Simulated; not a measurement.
Reaction (ligand exchange at the Si–O bond): `C[O][Hf]([NH2])([OH])[O][SiH3]` + `CCN` → `CCN[SiH3]` + `C[O][Hf]([NH2])([OH])[OH]`

Gas-phase electronic energies from the program, PBE0-D4/def2-TZVP geometries. CBS: MP2 limit from def2 TZ/QZ plus the TZ coupled-cluster correction, frozen cores. DFT in def2-TZVPP. Elements past krypton have def2 core potentials. For Hf outer-core shells are correlated without core-valence functions, which leaves a few kJ/mol of doubt a bond. Each species was taken in one conformer, which may not be the lowest.

Question: Is it downhill or uphill in electronic energy at CCSD(T)/CBS, and by how much? (An estimate is asked.)

Answer: The calculation gave: Uphill: ΔE = +73.4 kJ/mol.

Question: What do these levels give: B97M-V, r2SCAN0-D4, BHLYP-D4, B2PLYP, r2SCANh, CAM-B3LYP, MP2/def2-SVP, CCSD/def2-SVP, CCSD(T)/def2-SVP, CCSD/def2-TZVPP, MP2/def2-QZVPP, HF/CBS(def2)? (An estimate is asked.)

Answer: Computed: B97M-V 76.8, r2SCAN0-D4 72.9, BHLYP-D4 77.4, B2PLYP 75.7, r2SCANh 72.5, CAM-B3LYP 73.5, MP2/def2-SVP 72.9, CCSD/def2-SVP 75.1, CCSD(T)/def2-SVP 74.5, CCSD/def2-TZVPP 78.0, MP2/def2-QZVPP 73.2, HF/CBS(def2) 87.4 kJ/mol.

Largest T1 diagnostic among the species: 0.015.

In def2-TZVPP, CCSD(T) changes the Hartree–Fock value by −9.2 kJ/mol (the triples alone add −1.0 kJ/mol) and MP2 changes it by −11.3 kJ/mol. From BLYP to BHLYP (50 % exact exchange), in def2-TZVPP and without D4, ΔE moves by +4.8 kJ/mol.

Wall-clock times of runs on species here (10 to 16 atoms): CCSD(T)/def2-SVP single point (4 runs), 1.2 to 14 s each on 2 to 4 threads, plus one NVIDIA H100 GPU for 2 of the runs; PBE0-D4/def2-TZVP vibrational analysis (4 runs), 47 s to 5 min each on 2 to 4 threads, plus one NVIDIA H100 GPU for 2 of the runs. They ran on AMD EPYC or AMD EPYC 7R13 (where recorded). Some hosts and some GPUs were shared, so the times are rough. The program was a development build.
